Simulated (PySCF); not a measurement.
BCl₃H₂O, neutral, multiplicity 1. Atoms are numbered in the order given.

```xyz
7

B     -0.0580     0.0464     0.0000
Cl     0.4196    -0.8314     1.5420
Cl     0.2131     1.8213     0.0000
Cl     0.4196    -0.8314    -1.5420
O     -1.7332    -0.1777     0.0000
H     -1.8665    -0.7529    -0.7907
H     -1.8665    -0.7529     0.7907
```

Geometry optimised at PBE-D3(BJ)/def2-SVP. The structure was generated by enumeration; whether it is a known compound was not checked.

Computed with PySCF with PBE-D3(BJ)/def2-SVP.

Frequencies are harmonic and unscaled.

Task: Estimate the vibrational spectrum. (An estimate is asked for; the answer gives what the named calculation found.)

Result: 
```tsv
mode	ν (cm⁻¹)	IR (km/mol)	moving atoms (share of kinetic energy)
1	191	21.9	H 49 %, Cl 35 %, O 15 %
2	194	3.5	Cl 72 %, O 23 %
3	209	22.9	H 54 %, Cl 37 %, O 9 %
4	280	1.7	Cl 55 %, O 24 %, H 14 %
5	289	11.6	Cl 56 %, O 34 %
6	295	7.6	Cl 50 %, O 37 %, H 10 %
7	424	16.9	Cl 54 %, O 34 %, B 9 %
8	558	137.5	B 79 %, Cl 20 %
9	638	119.4	B 39 %, H 37 %, Cl 17 %
10	670	310.7	H 63 %, B 16 %, O 13 %, Cl 8 %
11	911	344.1	B 70 %, H 18 %
12	956	162.5	H 48 %, B 44 %
13	1528	79.5	H 93 %
14	3517	47.4	H 96 %
15	3605	175.7	H 93 %
```
